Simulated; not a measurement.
Species: the potassium ion K3+. Configuration: [Ne] 3s1 3p4 4s1 (not the ground configuration).

All-electron calculation, scalar-relativistic Kohn-Sham, r2SCAN, spin-polarised, spherical densities, finite nucleus; open shells are filled with parallel spins first; meta-GGA in the generalised Kohn-Sham scheme; Fermi nuclear charge, rms radius 3.4349 fm. Program: a radial shooting solver on a logarithmic mesh with Libxc functionals.

Energy parts (hartree):
| part | energy |
|---|---|
| total | -597.43910 |
| kinetic | 601.15679 |
| electron-nucleus | -1393.62380 |
| Hartree | 227.06609 |
| exchange-correlation | -32.03818 |

Orbitals (lengths in bohr, moments of r in powers of bohr; <r^-3> diverges for s and p1/2; r(90%) holds 90 % of the orbital's charge):
orbital  occ.  eigenvalue (hartree)  <r^-3>  r(90%)
1s up       1             -132.1200       -   0.145
1s down     1             -132.0703       -   0.145
2s up       1             -15.18414       -   0.600
2s down     1             -15.15296       -   0.600
2p up       3             -12.42549   156.2   0.576
2p down     3             -12.37237   155.7   0.575
3s up       1              -3.08277       -    1.72
3s down     0              -2.78184       -    1.78
3p up       3              -2.38176   19.15    1.87
3p down     1              -2.11563   18.00    1.94
4s up       1              -0.97620       -    4.05

The highest occupied level is 4s up at -26.564 eV. The configuration is held as typed, so some empty levels lie below it. Summed over all electrons, <r^2> = 19.19 bohr^2, which gives a Langevin (diamagnetic) susceptibility term of -15.2 x 10^-6 cm^3/mol. The spin density at the nucleus is 33.87 e/bohr^3 (1s -0.12, 2s 0.95, 3s 27.75, 4s 5.29). The electron density at the nucleus is 5195 e/bohr^3 (large components only). Spin moment in Bohr magnetons: 4. The density falls to 0.001 e/bohr^3 at r = 3.92 bohr.

Run on one thread of a shared host, so times are rough (Arm Neoverse V2): 0.13 s of CPU time, 0.13 s wall, 17 iterations on 2189 mesh points.
